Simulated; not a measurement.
The same molecule with X = F, Cl, I. PBE0-D4/def2-TZVP geometries, multiplicity 1.

Elements past krypton have def2 core potentials.

| X | molecule | mean X–C bond length / Å | LUMO energy (ωB97M-V/def2-TZVPP) / eV | HOMO–LUMO gap (ωB97M-V/def2-TZVPP) / eV | size of the dipole moment (B3LYP/def2-TZVPP) / D |
| --- | --- | --- | --- | --- | --- |
| Cl | `C=C(C)Cl` | 1.739 | 2.11 | 11.61 | 1.57 |
| I | `C=C(C)I` | 2.103 | 1.32 | 10.40 | 1.55 |

(1) Give the row for X = F, `C=C(C)F`. (Best estimate.)

## Answers

(1) The calculation gave: 
```csv
X,molecule,mean X–C bond length / Å,LUMO energy (ωB97M-V/def2-TZVPP) / eV,HOMO–LUMO gap (ωB97M-V/def2-TZVPP) / eV,size of the dipole moment (B3LYP/def2-TZVPP) / D
F,`C=C(C)F`,1.347,2.64,12.24,1.56
```

From F to I the mean X–C bond length rises at each step, by 0.756 Å in all; the LUMO energy (ωB97M-V/def2-TZVPP) falls at each step, by 1.32 eV in all; the HOMO–LUMO gap (ωB97M-V/def2-TZVPP) falls at each step, by 1.84 eV in all. Bonds lengthen as the atom grows down the group. Dipoles are sizes alone, and their direction can turn along the series.

B3LYP here is the variant with VWN-RPA as its local correlation; programs differ in this.

Spin–orbit coupling is left out; it splits and shifts lone-pair levels of the heavy atoms by tenths of an eV.

Positive LUMOs are unbound, so they and the gaps depend on the basis.

Wall times of runs on species here (9 atoms): PBE0-D4/def2-TZVPP single point (3 runs), 1.3 to 2.2 s each; B97M-V/def2-TZVPP single point (2 runs), 4.1 to 4.6 s each; PBE0-D4/def2-TZVP relaxation (3 runs), 11 to 18 s each; PBE0-D4/def2-TZVP vibrational analysis (2 runs), 53 s each. They ran on 4 threads of Arm Neoverse V1 or Arm Neoverse V2. The hosts were shared, so the times are rough. The program was a development build.
